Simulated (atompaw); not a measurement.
**Logarithmic derivatives: cobalt (Co), PAW (atompaw)**

```json
{"Element": "cobalt (Co)", "Generator": "atompaw 4.2.0.5", "Type": "PAW", "Functional": "PBE", "Relativity": "scalar-relativistic", "Frozen core": "[Ne]", "Valence charge": "17", "Reference configuration": "3s2 3p6 3d7 4s1 4p1", "Partial waves": "3s (bound): rc 1.05 bohr; 4s (bound): rc 1.30 bohr; 3p (bound): rc 1.30 bohr; 4p (bound): rc 1.30 bohr; 3d (bound): rc 1.30 bohr; 3d channel at -0.25 Ry: rc 1.30 bohr", "Local potential": "ultrasoft scheme with l = 3 at 1 Ry, radius 1.25 bohr", "Core correction": "smooth core density matched at 1.00 bohr", "Augmentation charge": "besselshape compensation charge, radius 1.25 bohr; PAW radius 1.30 bohr; waves and projectors: custom polynom2 7 10 vanderbiltortho"}
```

The phase is arctan(r·u′/u) with u = r·R(r), unwrapped; energies in Ry, scanned from -10 to 5 Ry. A pole is an energy at which the radial function vanishes at the test radius. The pseudo phase is shifted by a multiple of π to meet the all-electron one at the reference energy, and phase errors are pseudo minus all-electron; the curves can meet again beyond the range given. Levels narrower than the energy grid can be missing from the lists of poles.

```csv
channel,radius (bohr),reference energy (Ry),"poles, all-electron","poles, pseudo",unbroken range about the reference energy with phases within 0.05 rad,phase error 1 Ry above the reference energy (rad)
s,1.30,-0.49,-6.37,-6.38,below 3.8,-0.000
p,1.30,-0.16,-3.39,-3.39,the whole range,+0.000
d,1.30,-0.74,1.25,1.25,the whole range,-0.000
```

Phases in the p channel:

```tsv
E (Ry)	all-electron	pseudo
-10.00	1.238	1.240
-9.52	1.217	1.218
-9.04	1.190	1.191
-8.56	1.155	1.157
-8.08	1.108	1.109
-7.60	1.039	1.041
-7.12	0.931	0.932
-6.64	0.735	0.737
-6.16	0.333	0.335
-5.68	-0.387	-0.387
-5.20	-0.986	-0.986
-4.72	-1.280	-1.280
-4.24	-1.431	-1.431
-3.76	-1.522	-1.522
-3.28	-1.583	-1.583
-2.80	-1.628	-1.628
-2.32	-1.664	-1.664
-1.84	-1.694	-1.694
-1.36	-1.720	-1.720
-0.88	-1.744	-1.744
-0.40	-1.767	-1.767
0.08	-1.790	-1.790
0.56	-1.812	-1.812
1.04	-1.836	-1.836
1.52	-1.860	-1.860
2.00	-1.887	-1.887
2.48	-1.917	-1.916
2.96	-1.950	-1.949
3.44	-1.988	-1.986
3.92	-2.033	-2.030
4.40	-2.087	-2.081
4.88	-2.153	-2.144
```

The atompaw run behind this took 7.2 s of wall time on one thread (processor not recorded).
